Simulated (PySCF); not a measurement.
C2H10BP.
SMILES: `[BH3-][PH+](C)C`

Computed with PySCF at B3LYP/def2-SVPD, non-relativistic, on one gas-phase PBE0-D3(BJ)/def2-SVP geometry that isn't relaxed in the solvent. The solvent is an IEF-PCM continuum (Bondi radii, 1.10 Å for H, scaled by 1.2), and excitations are vertical TDDFT with non-equilibrium linear response and a frozen core. Only the electrostatic response of the medium enters.

Gas-phase singlets (H = HOMO, L = LUMO):

```tsv
state	E (eV)	λ (nm)	f	leading configuration
S1	7.081	175	0.024	H→L 96%
S2	7.104	175	0.027	H-2→L 68%
S3	7.173	173	0.010	H-1→L 66%
S4	7.546	164	0.000	H-1→L+1 63%
S5	7.643	162	0.035	H-2→L+1 62%
```

Question: What are the lowest 5 singlets in chloroform (ε = 4.711)?

Answer: 
```
state  E (eV)  λ (nm)      f  leading configuration  change by rank (eV)
   S1   7.490     166  0.031                H→L 95%               +0.409
   S2   7.637     162  0.065              H-1→L 87%               +0.533
   S3   7.679     161  0.037              H-2→L 84%               +0.506
   S4   7.920     157  0.032              H→L+1 91%               +0.374
   S5   8.131     152  0.055            H-2→L+1 73%               +0.488
```

Question: How do the frontier levels move from gas to chloroform?

Answer: 
| orbital | gas (eV) | solvent (eV) | change (eV) |
| --- | --- | --- | --- |
| LUMO+2 | 0.79 | 0.97 | +0.18 |
| LUMO+1 | 0.48 | 0.81 | +0.33 |
| LUMO | -0.06 | 0.30 | +0.36 |
| HOMO | -7.94 | -8.07 | -0.13 |
| HOMO-1 | -7.95 | -8.20 | -0.25 |
| HOMO-2 | -8.03 | -8.20 | -0.17 |
| HOMO-3 | -10.36 | -10.00 | +0.36 |

The HOMO–LUMO gap goes from 7.88 to 8.37 eV. Rows go by rank; for HOMO-2, HOMO-1, HOMO, LUMO+1 and LUMO+2 the atom shares or the degeneracy differ between the runs, so the row needn't follow one orbital.

Cost: of two timed runs behind this (TDDFT B3LYP/def2-SVPD; inputs of 14 atoms), the shorter took 16 s of wall time and the longer 18 s, on one thread (processor not recorded).
